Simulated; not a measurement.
Values are calculated unless marked as measured or tabulated.
All-electron atom: Fl in [Rn] 5f14 6d10 7s2 7p2 (a chosen configuration; the ground configuration is not known). Code: a radial shooting solver on a logarithmic mesh with Libxc functionals. Model: scalar-relativistic Kohn-Sham, PBE, spin-polarised, spherical densities, finite nucleus; open shells are filled with parallel spins first (spin-orbit coupling, left out, can overturn this in heavy ions); Fermi nuclear charge, rms radius 6.1 fm (estimated from 0.836 A^(1/3) + 0.57 fm); hard spherical wall at 3 bohr.

Normalised radial functions P(r) = r R(r), r in bohr:

```
   r/bohr * 6p up (the largest magnitude, 1.14, reaches the edge; | marks zero)
 0.001181                             *
 0.001563                             *
 0.002068                             *
 0.002736                             |*
  0.00362                             |*
 0.004789                             | *
 0.006337                             | *
 0.008384                             |  *
  0.01109                             |   *
  0.01468                             |    *
  0.01942                             |     *
   0.0257                             |    *
    0.034                             |   *
  0.04499                             *
  0.05952                        *    |
  0.07876                     *       |
   0.1042                        *    |
   0.1379                             |  *
   0.1824                             |         *
   0.2414                             |      *
   0.3194                      *      |
   0.4226              *              |
   0.5591                         *   |
   0.7398                             |               *
   0.9788                             |                          *
    1.295                             |                     *
    1.714                             |           *
    2.267                             |   *
        3                             *
```

6p up: eigenvalue -58.080 eV, 4 radial nodes at r = 0.0442, 0.125, 0.279, 0.595 bohr, <r> = 1.12 bohr, 90 % of the charge inside 1.60 bohr.

Run time: the run behind this took 0.33 s (wall time) on one thread (processor not recorded).
